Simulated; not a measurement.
Species: Cr IV. Configuration: [Ar] 3d1 4d2 (not the ground configuration).

Calculated with a radial shooting solver on a logarithmic mesh with Libxc functionals: non-relativistic Kohn-Sham, TPSS, spin-unpolarised, spherical densities, point nucleus; meta-GGA in the generalised Kohn-Sham scheme.

Energy parts (hartree):
part                       energy
total                 -1039.96280
kinetic                1039.18534
electron-nucleus      -2424.34118
Hartree                 391.67945
exchange-correlation    -46.48642

Orbitals (lengths in bohr, moments of r in powers of bohr; r(max) is where P^2 peaks):
| orbital | occ. | eigenvalue (hartree) | <r> | <r^4> | r(max) | <1/r> |
|---|---|---|---|---|---|---|
| 1s | 2 | -217.2757 | 0.06415 | 0.00007791 | 0.04224 | 23.53 |
| 2s | 2 | -26.76930 | 0.2955 | 0.01856 | 0.2458 | 4.985 |
| 2p | 6 | -23.06807 | 0.2609 | 0.01428 | 0.1987 | 4.922 |
| 3s | 2 | -4.93268 | 0.8698 | 1.168 | 0.7673 | 1.616 |
| 3p | 6 | -3.86831 | 0.9010 | 1.464 | 0.7758 | 1.515 |
| 3d | 1 | -2.17606 | 0.9667 | 2.553 | 0.7390 | 1.291 |
| 4s | 0 | -1.33645 | 2.264 | 48.09 | 2.077 | 0.5893 |
| 4p | 0 | -1.08203 | 2.517 | 73.75 | 2.312 | 0.5233 |
| 4d | 2 | -0.71869 | 3.091 | 172.3 | 2.859 | 0.4196 |
| 4f | 0 | -0.44763 | 3.839 | 427.6 | 3.321 | 0.2992 |
| 5d | 0 | -0.34805 | 6.095 | 2400 | 6.059 | 0.2222 |

The highest occupied level is 4d at -19.556 eV. The configuration is held as typed, so some empty levels lie below it. Virial ratio -V/T = 2.00075.

Time and hardware: the calculation behind this needed 0.12 s (wall time) on one thread of Arm Neoverse N1. The host was shared with other jobs, which can slow a run.
